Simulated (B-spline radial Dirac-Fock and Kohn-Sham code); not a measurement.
Db⁷⁺: eigenvalues, ΔSCF and the reference

System: Db⁷⁺, [Rn] 5f12 (tabulated as the ground configuration, which this calculation does not bear out).

The density-functional columns are spherical, spin-unpolarised Dirac-Kohn-Sham results without Breit or QED terms: −ε is minus the orbital energy of the initial state and ΔSCF the difference of two total energies. The reference in the last column comes from relaxed Dirac-Fock hole states (ΔSCF) with Breit and QED corrections and a finite nucleus. All numbers are from a radial atomic solver, in eV; a selection of levels is shown. The Kohn-Sham columns are given as differences from the reference. For the 1s level of heavy atoms much of the gap between ΔSCF and the reference is the Breit and QED part, -1186.0 eV here; for other levels the error of the functional can be larger.

| level | PBE −ε − DF | PBE ΔSCF − DF | LDA −ε − DF | LDA ΔSCF − DF | Dirac-Fock |
| --- | --- | --- | --- | --- | --- |
| K (1s) | +339.3 | +1322.3 | +225.6 | +1204.1 | 160835.2 |
| L1 (2s) | -160.9 | +33.2 | -181.3 | +13.1 | 31996.7 |
| L2 (2p1/2) | -62.8 | +198.4 | -74.0 | +187.3 | 30977.9 |
| L3 (2p3/2) | -158.7 | +22.8 | -161.7 | +20.0 | 23502.5 |
| M1 (3s) | -130.3 | -70.4 | -135.7 | -75.7 | 8568.4 |
| M2 (3p1/2) | -100.1 | -34.2 | -102.7 | -36.7 | 8099.6 |
| M3 (3p3/2) | -109.9 | -56.8 | -110.4 | -57.2 | 6306.1 |
| M4 (3d3/2) | -84.0 | -19.5 | -83.7 | -19.2 | 5592.6 |
| M5 (3d5/2) | -89.0 | -28.5 | -88.7 | -28.0 | 5265.8 |
| N1 (4s) | -81.9 | -54.7 | -84.1 | -56.9 | 2467.4 |
| N2 (4p1/2) | -69.6 | -42.0 | -70.6 | -43.0 | 2246.2 |
| N3 (4p3/2) | -68.5 | -44.4 | -69.2 | -45.0 | 1744.7 |
| N4 (4d3/2) | -52.7 | -28.0 | -52.7 | -28.0 | 1401.4 |
| N5 (4d5/2) | -52.4 | -28.6 | -52.3 | -28.5 | 1315.2 |
| O1 (5s) | -37.1 | -22.0 | -36.7 | -21.7 | 683.5 |
| O2 (5p1/2) | -30.8 | -16.0 | -30.1 | -15.3 | 587.6 |
| O3 (5p3/2) | -32.7 | -19.2 | -32.8 | -19.3 | 453.8 |
| O4 (5d3/2) | -22.0 | -9.0 | -21.8 | -8.9 | 312.0 |
| O5 (5d5/2) | -21.9 | -9.3 | -21.9 | -9.2 | 292.0 |
| O6,7 (5f) | -9.1 | +2.0 | -8.9 | +2.3 | 127.2 |
| P1 (6s) | -13.4 | -3.8 | -13.0 | -3.3 | 188.4 |
| P2 (6p1/2) | -8.4 | +0.8 | -7.9 | +1.3 | 153.2 |
| P3 (6p3/2) | -7.0 | +1.1 | -6.6 | +1.6 | 124.9 |

One of the runs behind this took 14 s of wall time on one thread of Arm Neoverse V1. The host was shared with other jobs, which can slow a run.
